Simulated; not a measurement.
Cm26+, configuration [Xe] 4f14 5d2 (the NIST ground configuration).

All-electron calculation, non-relativistic Kohn-Sham, LDA (Slater exchange, Perdew-Wang correlation), spin-unpolarised, spherical densities, point nucleus; relativity is left out, which matters for an element this heavy. Program: a radial shooting solver on a logarithmic mesh with Libxc functionals.

Energy parts (eV):
total: -765257.98
kinetic: 765085.95
electron-nucleus: -1767783.22
Hartree: 249101.38
exchange-correlation: -11662.10

Orbitals (lengths in bohr, moments of r in powers of bohr; <r^-3> diverges for s and p1/2):
orbital	occ.	eigenvalue (eV)	<r^-3>	<r>
1s	2	-110361.7	-	0.01575
2s	2	-19868.11	-	0.06581
2p	6	-19277.08	32130	0.05546
3s	2	-5569.040	-	0.1632
3p	6	-5276.747	7357	0.1545
3d	10	-4729.799	1346	0.1336
4s	2	-1907.870	-	0.3438
4p	6	-1770.567	1969	0.3420
4d	10	-1513.903	334.3	0.3355
4f	14	-1157.209	89.14	0.3167
5s	2	-867.5629	-	0.6575
5p	6	-808.4701	600.3	0.6716
5d	2	-701.4637	96.02	0.7012
6s	0	-497.0163	-	1.098
6p	0	-468.6851	257.7	1.129

The highest occupied level is 5d at -701.46 eV. Virial ratio -V/T = 2.00022. Summed over all electrons, <r^2> = 9.522 bohr^2, which gives a Langevin (diamagnetic) susceptibility term of -7.54 x 10^-6 cm^3/mol. For comparison, the ionisation energy in NIST's Atomic Spectra Database is 723 eV (theoretical). In exact Kohn-Sham theory the highest level is minus the ionisation energy, but local and semilocal functionals leave it too shallow, through self-interaction and a potential that decays too fast; potentials with the right tail come closer. The electron density at the nucleus is 6.388e+05 e/bohr^3. The density falls to 0.001 e/bohr^3 at r = 1.57 bohr.

Beside tabulated values, note that spin-unpolarised runs miss the spin-polarisation part of the exchange energy of open shells.

The calculation behind this took 0.11 s of wall time on one thread (processor not recorded).
